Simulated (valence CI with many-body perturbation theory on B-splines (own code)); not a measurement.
# Ds XLV: key properties

Computed by relativistic CI+MBPT: six valence electrons over a frozen Dirac-Fock core [Kr] 4d10 4f14, a basis of 9 s, 9 p, 8 d, 6 f, 3 g, 1 h functions for each j, with the one-electron correlation potential Σ1 (screened to all orders), the two-electron term Σ2, the three-electron term Σ3, Breit, model QED; selected single and double excitations, second order for the rest, scaled by the run's own slope (own B-spline code, finite nucleus).

The last digits are not significant, and no measured levels were compared; by estimate large intervals hold to a few tenths of a per cent, small ones and those within an open d or f shell to about a per cent. The list stops below the first excitations out of the core. The start configuration was taken from a lighter ion of the sequence.

Levels are named by their leading jj configuration (3d3/2^4 stands for four electrons in 3d with j = 3/2), which in mixed levels can hold well under half, so a name can repeat and another be missing.

Rates and lifetimes use the calculated energies. Strong lines usually hold to 10 to 20 %, long lifetimes can be off by a factor of two.

**Question.** What is the ground level?

**Answer.** (5s^2 5p1/2^2 5p3/2^2) J=2, composition 67 % 5s2 5p4 3P + 32 % 5s2 5p4 1D, g = 1.334.

**Question.** How well does LS coupling describe the low levels?

**Answer.** Among the lowest 15 levels the leading LS term, summed over configurations, holds 55 % on average. For single configurations the figures are 54 % in LS and 99 % in jj coupling. Terms mix most in the J = 3 level at 1329500 cm⁻¹, where the leading one holds 28 %.

**Question.** What are the static dipole polarisabilities of the lowest levels?

**Answer.** (5s^2 5p1/2^2 5p3/2^2) J=2 0.0507; (5s^2 5p1/2^2 5p3/2^2) J=0 0.0506 bohr³, of which the core gives 0.00879.

**Question.** Name the longest-lived excited levels whose lifetime is computed, and their main decay.

**Answer.** (5s^2 5p1/2^2 5p3/2 5d3/2) J=0 at 1319700 cm⁻¹ lives 8.98 s, mostly by M2 to (5s^2 5p1/2^2 5p3/2^2) J=2; (5s^2 5p1/2^2 5p3/2^2) J=0 at 61159 cm⁻¹ lives 176 ms, mostly by E2 to (5s^2 5p1/2^2 5p3/2^2) J=2; (5s^2 5p1/2^2 5p3/2 5d5/2) J=4 at 1627700 cm⁻¹ lives 3.08 μs, mostly by M1 to (5s^2 5p1/2^2 5p3/2 5d3/2) J=3.

**Question.** Among levels below 2814000 cm⁻¹, which E1 lines absorb most strongly from the ground level?

**Answer.** to (5s^2 5p1/2^2 5p3/2 5d5/2) J=3 at 5.789 nm, f = 0.961; to (5s 5p1/2^2 5p3/2^3) J=2 at 3.614 nm, f = 0.352; to (5s^2 5p1/2^2 5p3/2 5d5/2) J=2 at 6.027 nm, f = 0.257.

Cost: the calculation behind this took 7.2 min on one thread of Intel Xeon at 2.3 GHz. The host was shared, so the time is rough.
